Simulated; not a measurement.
Question: These are the eigenvalues of the occupied orbitals of an atom or ion with whole-number occupations (hartree). All-electron calculation, Dirac Kohn-Sham, BLYP, spin-unpolarised, spherical densities, finite nucleus; Fermi nuclear charge, rms radius of each element as measured or else 0.836 A^(1/3) + 0.57 fm. Program: a radial shooting solver on a logarithmic mesh with Libxc functionals.

| orbital | eigenvalue |
|---|---|
| 1s1/2 | -5022.214 |
| 2s1/2 | -1099.975 |
| 2p1/2 | -1071.116 |
| 2p3/2 | -886.1419 |
| 3s1/2 | -402.5393 |
| 3p1/2 | -389.8191 |
| 3p3/2 | -344.0540 |
| 3d3/2 | -324.9921 |
| 3d5/2 | -315.7510 |

Which element is it, and in what charge state? The configuration may be excited. Open shells, if any, fill j = l - 1/2 first.

Answer: Z = 97, berkelium, charge +70: Bk70+ in [Ar] 3d9. The list shows which subshells hold electrons but not how many an open one holds; the 1s level, -5022.2 hartree, gives Z - s = 100.2 by -(Z - s)^2/2, which with screening and relativity narrows Z to a few neighbours, and the depths of the outer levels then fix element, charge and occupations together.

Timing: the run behind this needed 0.07 s of wall time on one thread (processor not recorded).
